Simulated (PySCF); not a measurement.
C₃H₅FSSi.
Atom-mapped SMILES: `[F:1][CH2:2][C:3]([SiH3:4])=[C:5]=[S:6]`

Computed with PySCF, delta-SCF UKS SCAN, pcX-2 on the ionised atom, pcseg-1 elsewhere, spin-free X2C. Each binding energy is the total energy of the core-ionised species, with the hole localised on one atom, minus that of the ground state; both are solved self-consistently, so orbital relaxation is included.

Some binding energies are withheld.

```
atom(s)                            bonded to     level  binding energy (eV)
     C2                         F, C and 2 H      C 1s               293.46
     C3            C (double bond), C and Si      C 1s                    ?
     C5  S (double bond) and C (double bond)      C 1s               292.06
     F1                                    C      F 1s               692.41
    Si4                            C and 3 H     Si 1s                    ?
    Si4                            C and 3 H  Si 2p3/2                    ?
     S6                      C (double bond)      S 1s              2477.32
```

Q: What is the C 1s binding energy of C3?

A: 290.29 eV (outer carbon of cumulated double bonds). The nearest listed C 1s value is that of C5; the shift against it is -1.77 eV.

Q: What is the Si 1s binding energy of Si4?

A: 1846.76 eV (SiH3 silicon).

Q: What is the Si 2p3/2 binding energy of Si4?

A: 107.01 eV (SiH3 silicon), with 2p1/2 at 107.63 eV.

Lowest listed C 1s: C3, bonded to C (double bond), C and Si. Highest, 3.17 eV above it: C2, bonded to F, C and 2 H. The widest gap between neighbouring values is 1.77 eV, between 290.29 and 292.06 eV. Summing the Pauling electronegativity differences to the bonded atoms, each weighted by its formal bond order, gives -0.65 for the lowest site and +0.73 for the highest; no listed site has a larger sum than the highest.

Q: Which photon wavelength matches the Si 1s of Si4 threshold?

A: λ = hc/E = 12398.42 eV Å / 1846.76 eV = 6.714 Å.

Not every level is listed. The unrestricted hole states depart most from a pure doublet (⟨S²⟩ = 0.75; over 0.85 named) for C 1s of C5 (0.90), which makes this value less certain. For 2p shells one spin-free hole was relaxed; a mean-field spin–orbit operator and the ground-state splitting of the three 2p orbitals were then diagonalised within the shell. The shell's mean is (2 × 2p3/2 + 2p1/2)/3, and the degeneracies 2j + 1 give areas of 2:1. 2p1/2 minus 2p3/2 (ligand field included): Si 0.62 eV. Geometry: GFN2-xTB, one conformer, isolated molecule.

Shape of the structure used: `[F:1][CH2:2][C:3]([SiH3:4])=[C:5]=[S:6]`: F1–C2–C3–Si4 40°.

Cost: the PySCF run behind this (11 atoms in its input) took 30 s (wall time) on one thread of AMD EPYC 9R45, with a peak memory of 0.46 GiB. The host was shared, so the time is rough.
